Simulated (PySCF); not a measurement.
## Finite-field polarisability of Pt²⁺ (platinum, charge +2)

[Xe] 4f14 5d8, high-spin 3F determinant. All numbers are calculated (PySCF 2.14, a scalar-relativistic core potential, in aug-cc-pVDZ-PP with ECP60MDF). Frozen: 5s2 5p6. Energy changes in a uniform field (μhartree):

```
axis  F (au)        HF       MP2      CCSD   CCSD(T)
   x  0.0049   -99.672  -102.920  -103.336  -104.036
   x  0.0098  -398.738  -411.735  -413.402  -416.205
   y  0.0049   -99.672  -102.920  -103.336  -104.036
   y  0.0098  -398.738  -411.735  -413.402  -416.205
   z  0.0049   -99.672  -102.920  -103.336  -104.036
   z  0.0098  -398.738  -411.735  -413.402  -416.205
```

Problem. Derive α along x at CCSD(T) from the two fields.

Solution. With ΔE = −αF²/2 − γF⁴/24, α = −(16 ΔE(F) − ΔE(2F))/(6F²) = 8.666 bohr³.

Problem. And the mean polarisability at each level?

Solution. HF 8.302, MP2 8.573, CCSD 8.607, CCSD(T) 8.666 bohr³.

Spin-orbit coupling, absent here, splits the open shell strongly.

A double-zeta set is small for polarisabilities.
